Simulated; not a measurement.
Species: the fermium ion Fm3+. Configuration: [Rn] 5f11.

All-electron calculation, scalar-relativistic Kohn-Sham, PBE, spin-polarised, spherical densities, finite nucleus; open shells are filled with parallel spins first (spin-orbit coupling, left out, can overturn this in heavy ions); Fermi nuclear charge, rms radius 5.89 fm (estimated from 0.836 A^(1/3) + 0.57 fm). Program: a radial shooting solver on a logarithmic mesh with Libxc functionals.

Energy parts (eV):
part                       energy
total                  -943992.29
kinetic                1153361.99
electron-nucleus      -2426740.31
Hartree                 344337.99
exchange-correlation    -14951.96

Orbitals (lengths in bohr, moments of r in powers of bohr):
orbital  occ.  eigenvalue (eV)   <1/r>
1s down     1        -142590.1   143.7
1s up       1        -142590.1   143.7
2s up       1        -27578.94   33.95
2s down     1        -27578.93   33.95
2p up       3        -22176.93   26.91
2p down     3        -22176.91   26.91
3s up       1        -7166.533   12.40
3s down     1        -7166.090   12.40
3p up       3        -5694.979   10.45
3p down     3        -5694.505   10.45
3d up       5        -4577.881   9.593
3d down     5        -4577.506   9.593
4s up       1        -1932.879   5.436
4s down     1        -1932.600   5.435
4p up       3        -1453.784   4.667
4p down     3        -1453.555   4.666
4d up       5        -1028.176   4.209
4d down     5        -1027.919   4.208
4f up       7        -597.8359   3.869
4f down     7        -597.4168   3.869
5s up       1        -467.4711   2.515
5s down     1        -466.1619   2.518
5p up       3        -313.9656   2.135
5p down     3        -312.3022   2.139
5d up       5        -168.2775   1.795
5d down     5        -166.3679   1.798
6s up       1         -89.9858   1.075
6s down     1         -88.3814   1.070
6p up       3         -53.5911  0.8366
6p down     3         -52.4756  0.8289
5f up       7         -35.6970   1.254
5f down     4         -33.8744   1.246

The highest occupied level is 5f down at -33.874 eV. Summed over all electrons, <r^2> = 48.10 bohr^2, which gives a Langevin (diamagnetic) susceptibility term of -38.1 x 10^-6 cm^3/mol. For comparison, the ionisation energy in NIST's Atomic Spectra Database is 39.3 eV (semi-empirical). In exact Kohn-Sham theory the highest level is minus the ionisation energy, but local and semilocal functionals leave it too shallow, through self-interaction and a potential that decays too fast; potentials with the right tail come closer. The electron density at the nucleus is 1.368e+07 e/bohr^3 (large components only). The density falls to 0.001 e/bohr^3 at r = 3.30 bohr. The spin density at the nucleus is -10.40 e/bohr^3 (1s 0.02, 2s -2.27, 3s -16.43, 4s 15.49, 5s -52.33, 6s 45.11).

Timing: the calculation behind this took 0.45 s on one thread (processor not recorded).
